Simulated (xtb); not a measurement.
xtb input (GFN2-xTB):

```bash
xtb mol.xyz --gfn 2 --sp --chrg -1 --uhf 0
```
mol.xyz:
```
4

F     -0.67566523    -0.86675447    -1.05113861
C     -0.53150033    -0.06471911    -0.00882361
F     -0.72804288    -0.73213894     1.11651482
Cl     0.93072794     0.86931502    -0.03149672
```

End of the output:

```
         :::::::::::::::::::::::::::::::::::::::::::::::::::::
         ::                     SUMMARY                     ::
         :::::::::::::::::::::::::::::::::::::::::::::::::::::
         :: total energy             -16.308572000423 Eh    ::
         :: gradient norm              0.177696698724 Eh/a0 ::
         :: HOMO-LUMO gap              4.833031594571 eV    ::
         ::.................................................::
         :: SCC energy               -16.338620227610 Eh    ::
         :: -> isotropic ES            0.152136820499 Eh    ::
         :: -> anisotropic ES         -0.013181908505 Eh    ::
         :: -> anisotropic XC         -0.014831200329 Eh    ::
         :: -> dispersion             -0.001838167835 Eh    ::
         :: repulsion energy           0.030048227188 Eh    ::
         :: add. restraining           0.000000000000 Eh    ::
         :: total charge              -1.000000000000 e     ::
         :::::::::::::::::::::::::::::::::::::::::::::::::::::

           -------------------------------------------------
          |                Property Printout                |
           -------------------------------------------------

    * Orbital Energies and Occupations

         #    Occupation            Energy/Eh            Energy/eV
      -------------------------------------------------------------
         1        2.0000           -0.8581550             -23.3516
         2        2.0000           -0.5979244             -16.2704
         3        2.0000           -0.5912545             -16.0889
         4        2.0000           -0.3702848             -10.0760
         5        2.0000           -0.3296381              -8.9699
         6        2.0000           -0.3224427              -8.7741
         7        2.0000           -0.3113400              -8.4720
         8        2.0000           -0.2785114              -7.5787
         9        2.0000           -0.2693755              -7.3301
        10        2.0000           -0.2582895              -7.0284
        11        2.0000           -0.2299953              -6.2585
        12        2.0000           -0.2253519              -6.1321
Note: The following floating-point exceptions are signalling: IEEE_UNDERFLOW_FLAG IEEE_DENORMAL
normal termination of xtb
        13        2.0000           -0.0816360              -2.2214 (HOMO)
        14                          0.0959746               2.6116 (LUMO)
        15                          0.2264506               6.1620
        16                          0.2351648               6.3992
        17                          0.2354690               6.4074
        18                          0.2406843               6.5494
        19                          0.3981530              10.8343
        20                          0.4531072              12.3297
        21                          0.4542049              12.3595
      -------------------------------------------------------------
                  HL-Gap            0.1776106 Eh            4.8330 eV
             Fermi-level            0.0071693 Eh            0.1951 eV

     #   Z          covCN         q      C6AA      α(0)
     1   9 F        0.808    -0.333    12.701     4.210
     2   6 C        2.459     0.107    25.928     8.311
     3   9 F        0.808    -0.333    12.701     4.210
     4  17 Cl       0.933    -0.441   113.639    16.309

 Mol. C6AA /au·bohr⁶  :        515.588672
 Mol. C8AA /au·bohr⁸  :      15607.544183
 Mol. α(0) /au        :         33.039290

Wiberg/Mayer (AO) data.
largest (>0.10) Wiberg bond orders for each atom

 ---------------------------------------------------------------------------
     #   Z sym  total        # sym  WBO       # sym  WBO       # sym  WBO
 ---------------------------------------------------------------------------
     1   9 F    0.971 --     2 C    0.904
     2   6 C    2.656 --     3 F    0.904     1 F    0.904     4 Cl   0.848
     3   9 F    0.971 --     2 C    0.904
     4  17 Cl   0.918 --     2 C    0.848
 ---------------------------------------------------------------------------

Topologies differ in total number of bonds
Writing topology from bond orders to xtbtopo.mol

molecular dipole:
                 x           y           z       tot (Debye)
 q only:       -0.001       0.268      -0.017
   full:        0.128      -0.183       0.014       0.569
molecular quadrupole (traceless):
                xx          xy          yy          xz          yz          zz
 q only:        0.328      -3.888      -0.106       0.255      -0.102      -0.222
  q+dip:       -0.897      -5.194       0.786       0.299      -0.168       0.111
   full:       -0.900      -4.424       0.527       0.244      -0.117       0.373

           -------------------------------------------------
          | TOTAL ENERGY              -16.308572000423 Eh   |
          | GRADIENT NORM               0.177696698724 Eh/α |
          | HOMO-LUMO GAP               4.833031594571 eV   |
           -------------------------------------------------

------------------------------------------------------------------------
------------------------------------------------------------------------
 total:
 SCF:
```

This state (charge -1, singlet) is run at the relaxed geometry of the species with charge 0 and multiplicity 2.
